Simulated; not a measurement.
`[AlH2][C@@H]1O[Si@H]1Cl`. Charge 0, multiplicity 1.

```json
{"atom": "Al1", "x (Å)": "0.336", "y (Å)": "1.759", "z (Å)": "-0.485"}
{"atom": "C2", "x (Å)": "0.650", "y (Å)": "-0.115", "z (Å)": "-0.091"}
{"atom": "O3", "x (Å)": "0.055", "y (Å)": "-1.157", "z (Å)": "-1.036"}
{"atom": "Si4", "x (Å)": "-0.664", "y (Å)": "-1.247", "z (Å)": "0.428"}
{"atom": "Cl5", "x (Å)": "-0.278", "y (Å)": "-2.869", "z (Å)": "1.585"}
{"atom": "H6", "x (Å)": "1.204", "y (Å)": "2.840", "z (Å)": "0.286"}
{"atom": "H7", "x (Å)": "-0.837", "y (Å)": "2.155", "z (Å)": "-1.473"}
{"atom": "H8", "x (Å)": "1.631", "y (Å)": "-0.445", "z (Å)": "0.260"}
{"atom": "H9", "x (Å)": "-2.096", "y (Å)": "-0.920", "z (Å)": "0.525"}
```

Task: List the harmonic frequencies (cm⁻¹, unscaled) at PBE0-D4/def2-TZVP. (An estimate is asked.)

Result: The calculation gave: 87, 106, 155, 204, 265, 471, 514, 597, 601, 653, 712, 766, 818, 827, 917, 1050, 1208, 1924, 1940, 2292, 3088.

Task: Is this a minimum?

Result: Yes, all 21 modes are real.

Task: Give the ideal-gas thermochemistry at 298.15 K and 1 bar (rigid rotor, harmonic oscillator; point group C1, symmetry number 1).

Result: Zero-point energy 114.8 kJ/mol; H(298) − E = 136.5 kJ/mol; entropy 357.6 J/(mol·K), of which translation 168.8, rotation 116.8, vibration 71.9; G(298) − E = 29.9 kJ/mol. Modes under 100 cm⁻¹ are hindered rotations or soft bends, so the harmonic entropy is rough.

Wall-clock times of runs on this molecule (9 atoms): PBE0-D4/def2-TZVP relaxation, 46 s; PBE0-D4/def2-TZVP vibrational analysis, 2.3 min. They ran on 4 threads of Arm Neoverse V1. The hosts were shared with other jobs. The program was a development build.
